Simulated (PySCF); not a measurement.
Molecule: `InChI=1S/C5H8O2S/c1-3-4-5-8(2,6)7/h3-5H,1H2,2H3/b5-4+`.

Bonds (- single, = double, # triple, : aromatic): C1=C2, C2-C3, C3=C4, C4-S5, S5-C6, S5=O7, S5=O8. C1 carries H9, H10; C2 carries H11; C3 carries H12; C4 carries H13; C6 carries H14, H15, H16. Stereochemistry as in C=C/C=C/S(C)(=O)=O. H9 is cis to C3; H10 is trans to C3.

Frames of a GFN2-xTB Langevin trajectory at 600 K; GIAO PBE0/pcSseg-1 shieldings in PySCF 2.14, gas phase, non-relativistic; equivalent atoms averaged within each frame.

Shifts are taken against calculated references (same method and geometry level): $^{13}$C (186.93 ppm) and $^{1}$H (31.72 ppm) against TMS; $^{33}$S (503.73 ppm) against CS2; $^{17}$O (336.08 ppm) vs H2O. The references are static minima.

Problem. How do the shifts (ppm) fluctuate along the trajectory?

Solution. 
| time (fs) | C4 | C3 | C1 | C2 | C6 | S5 | O7/O8 | H12 | H11 | H9 |
| --- | --- | --- | --- | --- | --- | --- | --- | --- | --- | --- |
| optimised geometry | 141.0 | 150.2 | 137.0 | 140.7 | 49.8 | 287 | 204.6 | 7.28 | 6.73 | 6.11 |
| 250 | 152.4 | 144.7 | 143.8 | 139.9 | 59.0 | 264 | 207.5 | 8.22 | 7.00 | 6.78 |
| 425 | 146.0 | 143.5 | 141.3 | 140.3 | 57.6 | 334 | 245.1 | 7.59 | 6.82 | 6.75 |
| 625 | 132.0 | 154.8 | 143.9 | 150.5 | 57.4 | 273 | 209.5 | 8.34 | 7.98 | 7.77 |
| 800 | 148.0 | 157.3 | 137.2 | 144.5 | 50.8 | 288 | 240.1 | 7.81 | 6.33 | 6.68 |
| 1000 | 152.8 | 178.0 | 127.3 | 138.0 | 54.7 | 299 | 226.5 | 9.00 | 7.70 | 5.53 |
| mean of frames | 146.3 | 155.7 | 138.7 | 142.6 | 55.9 | 291 | 225.7 | 8.19 | 7.17 | 6.70 |
| standard deviation | 8.5 | 13.9 | 6.9 | 5.0 | 3.2 | 27 | 17.1 | 0.54 | 0.67 | 0.79 |

5 frames give an uncertainty of the mean of about the standard deviation over 2.2 at best, since frames this close in time may not be independent; classical motion lacks zero-point vibration, and the reference would need the same averaging.

Run times: 6 timed runs behind this (PBE0/pcSseg-1 NMR shielding; inputs of 16 atoms) took 27 to 74 s of wall time each (median 64 s), on one thread of Intel Xeon at 2.5 GHz (where recorded). Some hosts were shared with other jobs, which can slow a run.
